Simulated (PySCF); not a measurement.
**Finite-field polarisability of Ru⁺ (ruthenium, charge +1)**

[Kr] 4d7, high-spin 4F determinant. All numbers are calculated (PySCF 2.14, a scalar-relativistic core potential, in def2-QZVPPD with the def2 core potential (28 electrons) (7s5p4d4f2g, 88 functions)). Frozen: 4s2 4p6. Energy changes in a uniform field (μhartree):

| axis | F (au) | HF | MP2 | CCSD | CCSD(T) |
| --- | --- | --- | --- | --- | --- |
| x | 0.0039 | -101.068 | -109.014 | -108.496 | -110.849 |
| x | 0.0078 | -404.539 | -436.421 | -434.354 | -443.806 |
| y | 0.0039 | -101.068 | -109.014 | -108.496 | -110.849 |
| y | 0.0078 | -404.539 | -436.421 | -434.354 | -443.806 |
| z | 0.0039 | -101.085 | -109.038 | -108.523 | -110.879 |
| z | 0.0078 | -404.811 | -436.808 | -434.765 | -444.266 |

(1) Derive α along x at CCSD(T) from the two fields.

(2) And the mean polarisability at each level?

## Answers

(1) With ΔE = −αF²/2 − γF⁴/24, α = −(16 ΔE(F) − ΔE(2F))/(6F²) = 14.57 bohr³.

(2) HF 13.29, MP2 14.33, CCSD 14.26, CCSD(T) 14.57 bohr³.
